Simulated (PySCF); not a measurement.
Job file and geometry (Å, from GFN2-xTB) of an NMR shielding run on SMILES [H][As@OH25+]([H])(C)[Al@@H-]([C]#CC)[O]C, C₅H₁₂AlAsO, GIAO PBE0/pcSseg-1 NMR shielding, non-relativistic, gas phase in PySCF 2.14.0, density-fitted response routines; density fitting, a coarse starting grid and PySCF grid level 2 are the driver's defaults:

```
$ OMP_NUM_THREADS=1 python probes_run.py task.json out

{"job": {"kind": "nmr", "xc": "PBE0", "basis": "pcSseg-1"}, "charge": 0, "multiplicity": 1}
C     -2.487004    -2.943513    -0.084405
C     -1.702460    -1.744239    -0.309705
C     -1.037839    -0.742937    -0.488588
Al    -0.042875     0.876132    -0.941664
O     -0.542060     2.411163    -0.596219
C     -1.010960     3.692802    -0.306898
As     1.918345     0.417331     0.759154
C      2.356378    -1.392928     0.167409
H     -1.836246    -3.778673     0.178411
H     -3.197345    -2.781112     0.726974
H     -3.040859    -3.200651    -0.988102
H      1.008671     0.824427    -2.080305
H     -0.864163     4.348837    -1.168742
H     -0.471517     4.108455     0.548831
H     -2.077289     3.658470    -0.068515
H      3.048736     1.097565     0.056151
H      2.720892     0.383842     2.041765
H      3.428349    -1.587505     0.172720
H      1.857078    -2.116410     0.812531
H      1.967020    -1.520380    -0.843536
```

Problem. Write the output of this run.

Solution. 
```
coarse grid: 74432 points
cycle   1  E = -2750.0960226854  dE = -2.020e-01  |g| = 1.110e+00  |ddm| = 4.231e+00
cycle   2  E = -2749.7972497505  dE =  2.988e-01  |g| = 1.570e+00  |ddm| = 2.515e+00
cycle   3  E = -2750.2494129328  dE = -4.522e-01  |g| = 3.247e-01  |ddm| = 1.938e+00
cycle   4  E = -2750.2675971610  dE = -1.818e-02  |g| = 9.980e-02  |ddm| = 3.157e-01
cycle   5  E = -2750.2687328196  dE = -1.136e-03  |g| = 6.438e-02  |ddm| = 1.167e-01
cycle   6  E = -2750.2697379717  dE = -1.005e-03  |g| = 1.253e-02  |ddm| = 5.408e-02
cycle   7  E = -2750.2697741381  dE = -3.617e-05  |g| = 3.155e-03  |ddm| = 1.569e-02
cycle   8  E = -2750.2697767433  dE = -2.605e-06  |g| = 7.182e-04  |ddm| = 3.278e-03
final grid: 156680 points
cycle   9  E = -2750.2698326503  dE = -6.956e-08  |g| = 8.037e-04  |ddm| = 4.156e-03
cycle  10  E = -2750.2698325383  dE =  1.120e-07  |g| = 1.047e-03  |ddm| = 1.898e-03
cycle  11  E = -2750.2698328121  dE = -2.739e-07  |g| = 2.226e-04  |ddm| = 1.013e-03
cycle  12  E = -2750.2698328244  dE = -1.228e-08  |g| = 3.258e-05  |ddm| = 1.972e-04
cycle  13  E = -2750.2698328247  dE = -2.437e-10  |g| = 9.622e-06  |ddm| = 3.296e-05
converged SCF energy = -2750.2698328247

GIAO shielding tensors (ppm)
atom      isotropic    diamagn.    paramagn.     s11        s22        s33       span
  0 C      180.563     251.748     -71.185    171.821    172.430    197.438     25.617
  1 C       77.495     275.368    -197.873    -25.274    -18.549    276.307    301.581
  2 C       89.078     255.848    -166.770      0.287      1.059    265.887    265.599
  3 Al     476.650     798.523    -321.873    427.782    494.149    508.020     80.238
  4 O      316.076     404.001     -87.925    262.626    316.315    369.286    106.660
  5 C      131.208     237.578    -106.370    103.856    105.873    183.894     80.038
  6 As    1739.407    2880.155   -1140.748   1573.275   1757.459   1887.487    314.211
  7 C      188.619     250.086     -61.467    183.251    189.734    192.871      9.621
  8 H       29.796      29.813      -0.018     24.436     28.848     36.103     11.667
  9 H       29.742      28.831       0.911     24.658     28.025     36.542     11.884
 10 H       29.698      26.500       3.197     24.582     27.866     36.645     12.063
 11 H       27.596      31.665      -4.068     24.083     26.653     32.054      7.971
 12 H       27.453      26.309       1.144     22.949     24.915     34.493     11.544
 13 H       27.626      28.241      -0.615     22.868     25.722     34.288     11.419
 14 H       27.438      27.766      -0.328     22.717     25.261     34.334     11.617
 15 H       28.439      31.420      -2.980     22.050     22.585     40.683     18.632
 16 H       27.509      30.121      -2.612     20.345     22.317     39.866     19.520
 17 H       30.345      28.525       1.819     23.574     27.595     39.864     16.289
 18 H       30.796      31.820      -1.024     26.072     27.481     38.835     12.763
 19 H       30.236      32.054      -1.818     24.797     28.560     37.352     12.555
```

Relativistic effects, spin–orbit coupling among them, are left out; they matter for As and for the light atoms bonded to it.

Size and cost of the density-fitted run: 227 basis functions, 95 s wall time on 1 thread of an Arm Neoverse N1, shared host; peak memory 1.1 GiB.
